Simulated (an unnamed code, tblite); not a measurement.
Forces on the cluster MgC₄⁺ at its PBE0-D4/def2-SVP geometry. Charge 1, multiplicity 2.

The xTB rows come from tblite. At r2SCAN0-D4/def2-TZVP the charge 1 doublet is spin-contaminated (final ⟨S²⟩ up to 0.94, 0.75 for a pure state). The structure comes from a short search, and lower isomers may exist.

GFN1-xTB (tblite), largest force 1.62 eV/Å:

```xyz
5
positions Å, forces eV/Å
Mg    0.156   -3.029    0.545    0.009   -0.173    0.031
C    -0.136    2.631   -0.474    0.076   -1.447    0.261
C     0.058   -1.122    0.202   -0.082    1.595   -0.287
C    -0.004    0.090   -0.016    0.078   -1.536    0.276
C    -0.074    1.430   -0.257   -0.081    1.560   -0.281
```

GFN2-xTB (tblite), largest force 1.99 eV/Å:

```
Mg 0.027 -0.534 0.096
C 0.092 -1.746 0.315
C -0.101 1.957 -0.352
C 0.065 -1.281 0.230
C -0.084 1.604 -0.289
```

r2SCAN0-D4/def2-TZVP (unnamed code), largest force 1.23 eV/Å:

```
Mg -0.015 0.298 -0.054
C 0.064 -1.213 0.219
C -0.049 0.940 -0.169
C 0.021 -0.415 0.075
C -0.022 0.390 -0.071
```

Wall times with 5 atoms in the input: r2SCAN0-D4/def2-TZVP single point in the unnamed code, 5.5 s on 4 threads, on Arm Neoverse V1. Each time covers all that its run computed. The hosts were shared with other jobs. The unnamed code was a development build.
